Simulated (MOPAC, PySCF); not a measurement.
C2H6BN, SMILES `C=BNC` (C–B–N–C torsion 5°), neutral singlet in the gas phase. 

Cartesian coordinates (Å):
```xyz
10

C      2.0863     0.1610    -0.6200
B      0.7288    -0.1003    -0.4964
N     -0.6036    -0.3473    -0.3609
C     -1.4491     0.0704     0.7567
H      2.4623     1.0509    -1.1095
H      2.8443    -0.5119    -0.2387
H     -1.0902    -0.8650    -1.0784
H     -2.2544     0.7235     0.4141
H     -1.8884    -0.7943     1.2584
H     -0.8405     0.6162     1.4741
```
Charge 0, multiplicity 1.

All levels are single points at this geometry (B3LYP-D3(BJ)/def2-TZVP); Pople sets use spherical d functions. Orbital energies aren't observables, and empty levels follow the basis.

| level | HOMO (eV) | LUMO (eV) | gap (eV) | dipole (D) | vertical IE, Delta-SCF (eV) |
|---|---|---|---|---|---|
| B3LYP-D3(BJ)/def2-TZVP in PySCF | -5.67 | 0.23 | 5.90 | 3.12 | 8.15 |
| B3LYP/6-31G* in PySCF | -5.16 | 1.29 | 6.45 | 2.93 | 7.84 |
| PBE/6-31G* in PySCF | -4.27 | 0.47 | 4.73 | 2.90 | 7.86 |
| HF/STO-3G in PySCF | -6.10 | 9.49 | 15.59 | 2.69 | – |
| AM1 in MOPAC | -8.13 | 1.87 | 10.00 | 3.18 | – |
| PM6 in MOPAC | -8.14 | 1.37 | 9.51 | 3.66 | – |
